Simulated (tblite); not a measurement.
Compound: C6H15Ga.
Cartesian coordinates in Å at the GFN2-xTB level; atoms count from 1:
```
atom  x, y, z in Å
C1     3.617    0.169    0.165
C2     2.289   -0.182    0.842
Ga3    0.754    0.092   -0.518
C4    -1.319   -0.013   -0.208
C5    -1.668   -1.289    0.561
C6    -1.986   -0.016   -1.584
C7    -1.793    1.199    0.600
H8     3.738   -0.405   -0.756
H9     3.644    1.228   -0.099
H10    4.468   -0.043    0.815
H11    2.142    0.438    1.734
H12    2.311   -1.222    1.191
H13    1.223    0.432   -2.034
H14   -1.394   -2.174   -0.016
H15   -1.127   -1.318    1.511
H16   -2.738   -1.335    0.777
H17   -1.702   -0.913   -2.140
H18   -1.666    0.855   -2.161
H19   -3.074    0.008   -1.497
H20   -2.869    1.150    0.782
H21   -1.286    1.232    1.567
H22   -1.575    2.126    0.066
```

Computed with GFN2-xTB (tblite): harmonic, unscaled wavenumbers at the GFN2-xTB geometry, gas phase. Against measured fundamentals such values can be off by several per cent, at times by over 20. Modes of hydrogen on gallium can be 10 to 20 % off. One conformer, not necessarily the lowest. The optimisation stopped once no atom felt more than 0.01 eV/Å.

Lowest wavenumbers of the output (negative numbers stand for imaginary wavenumbers):
```
mode    cm-1
  1     -21.5
  2      20.1
  3      54.7
  4     114.8
  5     150.5
  6     158.0
  7     195.3
  8     205.3
  9     241.6
 10     254.8
 11     270.5
 12     302.1
 13     370.7
 14     377.3
 15     449.7
```

Problem. Is this structure a minimum?

Solution. Not by this Hessian. 1 mode is imaginary beyond 20i (22i cm⁻¹), so at this level the point lies at or near a first-order saddle. The curvature is small, so loose convergence or finite differences may be the whole cause.

Problem. Which atoms move in the imaginary mode?

Solution. 22i: C2 (chain CH2 carbon) 31 %, H11 (methylene hydrogen) 11 %, H12 (methylene hydrogen) 10 %. These are shares of the mass-weighted motion.

Problem. What is the remedy?

Solution. Step along that mode in both directions, optimise again with tighter thresholds and repeat the frequencies. The zero-point energy of this point (116.2 kcal/mol) counts the 59 real modes alone, and thermal corrections from it aren't those of a minimum.

Run time: the GFN2-xTB harmonic vibrations run behind this (22 atoms in its input) needed 1.4 s of wall time on one thread of Arm Neoverse N1, with a peak memory of 0.18 GiB. The host was shared, so the time is rough.
